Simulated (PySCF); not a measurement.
From one molecule to another.

First species: C7H15P.
SMILES: `C=P(C)(C)C1CCC1`

Second species: C6H13O2P.
InChI=1S/C6H13O2P/c1-8-6-3-2-4-9(7)5-6/h6,9H,2-5H2,1H3/t6-/m1/s1

Levels: PBE0/pcSseg-1 for HOMO energy, LUMO energy and HOMO–LUMO gap. Geometries: GFN2-xTB. All species are isolated and taken at one optimised geometry, non-relativistic unless stated. Electronic properties by PySCF.

Dipoles, sizes and rotational constants follow the conformer. The torsions of the flexible species, by atom-mapped SMILES:
- `[CH2:1]=[P:2]([CH3:3])([CH3:4])[CH:5]1[CH2:6][CH2:7][CH2:8]1`: C1–P2–C5–C6 45°

The conformers of `CO[C@@H]1CCC[P@H](=O)C1` aren't listed.

Values for the first species:

- HOMO energy: -5.18 eV
- LUMO energy: 0.85 eV
- HOMO–LUMO gap: 6.03 eV

**Question.** Estimate the same properties for the second species, and the change in each.

**Answer.** 
| property | first | second | second less first |
| --- | --- | --- | --- |
| HOMO energy | -5.18 eV | -7.36 eV | -2.18 eV |
| LUMO energy | 0.85 eV | 0.92 eV | +0.07 eV |
| HOMO–LUMO gap | 6.03 eV | 8.28 eV | +2.25 eV |

Run times: of two timed runs behind this (PBE0/pcSseg-1 NMR shielding; inputs of 22 to 23 atoms), the shorter needed 38 s of wall time and the longer 45 s, on one thread of Arm Neoverse V2 or Intel Xeon 6975P-C. The hosts were shared with other jobs.
